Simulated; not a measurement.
Reactions of C$_{3}$H$_{9}$AlSi (`C=[CH][AlH][CH2][SiH3]`).

Calculated with an electronic-structure code (gas phase, PBE0-D4/def2-TZVP geometries, no zero-point term in ΔE). CCSD(T)/CBS adds triple-zeta CCSD(T) − MP2 to the extrapolated MP2 energy (def2 sets, frozen cores). This one scheme is used for every species. Functionals use def2-TZVPP. def2 core potentials past Kr. For As, Sb outer-core shells are correlated without core-valence functions, which leaves a few kJ/mol of doubt a bond. Scalar relativity is left out up to krypton. One conformer a species, not always the lowest.

| reaction | CCSD/CBS(def2) (eV) | MP2/CBS(def2) (eV) | PBE0-D4 (eV) | CCSD(T)/CBS(def2) (eV) |
| --- | --- | --- | --- | --- |
| `C=[CH][AlH][CH2][SiH3]` + `B[AsH2]` → `B[AsH]C[SiH3]` + `C=[CH][AlH2]` | 0.44 | 0.41 | 0.45 | 0.43 |
| `C=[CH][AlH][CH2][SiH3]` + `[SiH3][AsH2]` → `[SiH3]C[AsH][SiH3]` + `C=[CH][AlH2]` | 0.49 | 0.46 | 0.51 | 0.48 |
| `C=[CH][AlH][CH2][SiH3]` + `CNCF` → `CN([SiH3])CF` + `C=[CH][AlH][CH3]` | -0.29 | -0.31 | -0.23 | -0.29 |
| `C=[CH][AlH][CH2][SiH3]` + silanol → disiloxane + `C=[CH][AlH][CH3]` | -0.99 | -0.95 | -0.85 | -0.95 |
| `C=[CH][AlH][CH2][SiH3]` + `BN[SiH3]` → `BN([SiH3])C=C` + `[AlH2][CH2][SiH3]` | 0.58 | 0.56 | 0.50 | 0.57 |
| `C=[CH][AlH][CH2][SiH3]` + H₂ → `[AlH2][CH2][SiH3]` + ethylene | -0.13 | 0.00 | -0.09 | -0.07 |
| `C=[CH][AlH][CH2][SiH3]` + `C=CF` → `C=CC(=C)F` + `[AlH2][CH2][SiH3]` | 0.12 | 0.10 | 0.04 | 0.11 |
| `C=[CH][AlH][CH2][SiH3]` + `[NH2][SbH][OH]` → `[OH][SbH][NH][SiH3]` + `C=[CH][AlH][CH3]` | -0.53 | -0.54 | -0.45 | -0.52 |
| `C=[CH][AlH][CH2][SiH3]` + `NC(=O)S` → `O=C(S)N[SiH3]` + `C=[CH][AlH][CH3]` | -0.44 | -0.45 | -0.34 | -0.44 |
| `C=[CH][AlH][CH2][SiH3]` + CH₃OH → `CO[SiH3]` + `C=[CH][AlH][CH3]` | -0.79 | -0.78 | -0.68 | -0.77 |

Largest T1 diagnostic: 0.015, for `NC(=O)S`.

Wall times of runs on species here (2 to 14 atoms): PBE0-D4/def2-TZVPP single point (24 runs), 0.05 to 6 s each on 2 to 4 threads, plus one NVIDIA H100 GPU for one of the runs; PBE0-D4/def2-TZVP vibrational analysis (18 runs), 0.15 s to 2.9 min each on 2 to 4 threads, plus one NVIDIA H100 GPU for one of the runs. They ran on various AMD EPYC, Arm Neoverse and Intel Xeon processors (where recorded). Some hosts and some GPUs were shared, so the times are rough. The program was a development build.
